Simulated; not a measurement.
`B[SiH2]N[SiH2]F` + `CN([SiH3])[SiH2]O` → `CN([SiH2]O)[SiH2]F` + `B[SiH2]N[SiH3]`  (redistribution)

Isolated molecules relaxed with PBE0-D4/def2-TZVP; ΔE leaves out vibrations. CCSD(T)/CBS is the MP2 limit (def2-TZVPP, def2-QZVPP) plus CCSD(T) − MP2 in def2-TZVPP, frozen cores. Functionals use def2-TZVPP. B3LYP here is the variant with VWN-RPA as its local correlation; programs differ in this. One conformer a species, not always the lowest.

```json
{"level": "PBE-D4", "ΔE (kJ/mol)": "-1.1", "difference from CCSD(T)/CBS": "5.5"}
{"level": "PBE0-D4", "ΔE (kJ/mol)": "-3.3", "difference from CCSD(T)/CBS": "3.3"}
{"level": "ωB97M-V", "ΔE (kJ/mol)": "-2.0", "difference from CCSD(T)/CBS": "4.6"}
{"level": "B2PLYP", "ΔE (kJ/mol)": "-9.2", "difference from CCSD(T)/CBS": "-2.6"}
{"level": "PBE", "ΔE (kJ/mol)": "-4.4", "difference from CCSD(T)/CBS": "2.2"}
{"level": "r2SCAN", "ΔE (kJ/mol)": "-2.3", "difference from CCSD(T)/CBS": "4.3"}
{"level": "PBE0", "ΔE (kJ/mol)": "-5.9", "difference from CCSD(T)/CBS": "0.7"}
{"level": "B3LYP", "ΔE (kJ/mol)": "-12.5", "difference from CCSD(T)/CBS": "-5.9"}
{"level": "HF/def2-TZVPP", "ΔE (kJ/mol)": "-26.4", "difference from CCSD(T)/CBS": "-19.8"}
{"level": "MP2/def2-TZVPP", "ΔE (kJ/mol)": "-4.7", "difference from CCSD(T)/CBS": "1.9"}
{"level": "SCS-MP2/def2-TZVPP", "ΔE (kJ/mol)": "-8.9", "difference from CCSD(T)/CBS": "-2.3"}
{"level": "CCSD/def2-TZVPP", "ΔE (kJ/mol)": "-9.7", "difference from CCSD(T)/CBS": "-3.1"}
{"level": "CCSD(T)/def2-TZVPP", "ΔE (kJ/mol)": "-6.3", "difference from CCSD(T)/CBS": "0.3"}
{"level": "HF/def2-QZVPP", "ΔE (kJ/mol)": "-26.7", "difference from CCSD(T)/CBS": "-20.1"}
{"level": "MP2/def2-QZVPP", "ΔE (kJ/mol)": "-5.0", "difference from CCSD(T)/CBS": "1.6"}
{"level": "HF/CBS(def2)", "ΔE (kJ/mol)": "-26.7", "difference from CCSD(T)/CBS": "-20.1"}
{"level": "CCSD(T)/CBS", "ΔE (kJ/mol)": "-6.6", "difference from CCSD(T)/CBS": "0"}
```

Largest T1 diagnostic among the species: 0.012.

The D4 term adds +5.4 kJ/mol with B3LYP and +2.6 kJ/mol with PBE0; it sums over pairs of atoms, weighted by their polarisabilities, and B3LYP, whose exchange is more repulsive, gets the larger term. In def2-TZVPP, CCSD(T) changes the Hartree–Fock value by +20.2 kJ/mol (the triples alone add +3.4 kJ/mol) and MP2 changes it by +21.7 kJ/mol.

CCSD(T)/CBS has its own doubt, a few kJ/mol and more with outer-core shells, so smaller differences from it don't rank the levels.

Wall times of runs on species here (12 to 14 atoms): PBE-D4/def2-TZVPP single point (4 runs), 2.7 to 7 s each on 2 to 4 threads, plus one NVIDIA H100 GPU for 2 of the runs; B97M-V/def2-TZVPP single point (3 runs), 6.5 to 12 s each on 2 to 4 threads, plus one NVIDIA H100 GPU for one of the runs; PBE0-D4/def2-TZVP relaxation (4 runs), 44 s to 1.9 min each on 2 to 4 threads, plus one NVIDIA H100 GPU for 2 of the runs; PBE0-D4/def2-TZVP vibrational analysis (3 runs), 2.2 to 2.9 min each on 2 to 4 threads, plus one NVIDIA H100 GPU for one of the runs. They ran on AMD EPYC 7R13 or Arm Neoverse V1 (where recorded). Some hosts and some GPUs were shared, so the times are rough. The program was a development build.
